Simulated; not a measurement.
Reactions of `[NH2][GaH][BH][SiH3]`.

Gas-phase electronic energies from the program, PBE0-D4/def2-TZVP geometries. CBS: MP2 limit from def2 TZ/QZ plus the TZ coupled-cluster correction, frozen cores. This one scheme is used for every species. Double bonds are as drawn, so ΔE can hold a change between cis and trans. Functionals use def2-TZVPP. For Ga, Ge, Se outer-core shells are correlated without core-valence functions, which leaves a few kJ/mol of doubt a bond. Scalar relativity is left out up to krypton. Each species was taken in one conformer, which may not be the lowest.

| reaction | CCSD(T)/CBS(def2) (kcal/mol) |
| --- | --- |
| `[NH2][GaH][BH][SiH3]` + `N=CCO` → `N=C[CH2][GaH][NH2]` + `OB[SiH3]` | -51.4 |
| `[NH2][GaH][BH][SiH3]` + `BO` → `BOB[SiH3]` + `[NH2][GaH2]` | -25.2 |
| `[NH2][GaH][BH][SiH3]` + `N[SiH3]` → `[SiH3]B[SiH3]` + `[NH2][GaH][NH2]` | ? |
| `[NH2][GaH][BH][SiH3]` + `O=C/C=[CH]/[AlH2]` → `[NH2][GaH][CH]=O` + `[AlH2]/[CH]=C/B[SiH3]` | 0.4 |
| `[NH2][GaH][BH][SiH3]` + CH₃NH₂ → `[NH2][GaH][NH2]` + `CB[SiH3]` | -31.8 |
| `[NH2][GaH][BH][SiH3]` + `CN[SiH3]` → `CN([SiH3])B[SiH3]` + `[NH2][GaH2]` | ? |
| `[NH2][GaH][BH][SiH3]` + `C[SeH]` → `C[Se]B[SiH3]` + `[NH2][GaH2]` | -28.1 |
| `[NH2][GaH][BH][SiH3]` + `[Cl][GeH3]` → `[SiH3][BH][GaH2]` + `[NH2][GeH2][Cl]` | 8.6 |
| `[NH2][GaH][BH][SiH3]` + `N[PH][AlH2]` → `NPB[SiH3]` + `[NH2][GaH][AlH2]` | ? |
| `[NH2][GaH][BH][SiH3]` + `BOC(C)F` → `[CH3][GaH][NH2]` + `BOC(F)B[SiH3]` | 1.1 |

Question: Fill in the missing values. (Best estimate.)

Answer: The calculation gave: `[NH2][GaH][BH][SiH3]` + `N[SiH3]` → `[SiH3]B[SiH3]` + `[NH2][GaH][NH2]`: +3.0 kcal/mol; `[NH2][GaH][BH][SiH3]` + `CN[SiH3]` → `CN([SiH3])B[SiH3]` + `[NH2][GaH2]`: -35.9 kcal/mol; `[NH2][GaH][BH][SiH3]` + `N[PH][AlH2]` → `NPB[SiH3]` + `[NH2][GaH][AlH2]`: -10.0 kcal/mol.

Largest T1 diagnostic: 0.017, for `NPB[SiH3]`.

Wall-clock times of runs on species here (5 to 15 atoms): PBE0-D4/def2-TZVPP single point (28 runs), 0.45 to 5.5 s each on 2 to 4 threads; PBE0-D4/def2-TZVP relaxation (28 runs), 2.3 s to 2.1 min each on 2 to 4 threads; CCSD(T)/def2-TZVPP single point (28 runs), 2.4 s to 19 min each on 2 to 4 threads, plus one NVIDIA H100 GPU for one of the runs; PBE0-D4/def2-TZVP vibrational analysis (23 runs), 11 s to 3.4 min each on 2 to 4 threads. They ran on various AMD EPYC, Arm Neoverse and Intel Xeon processors (where recorded). Some hosts and some GPUs were shared, and the program was a development build.
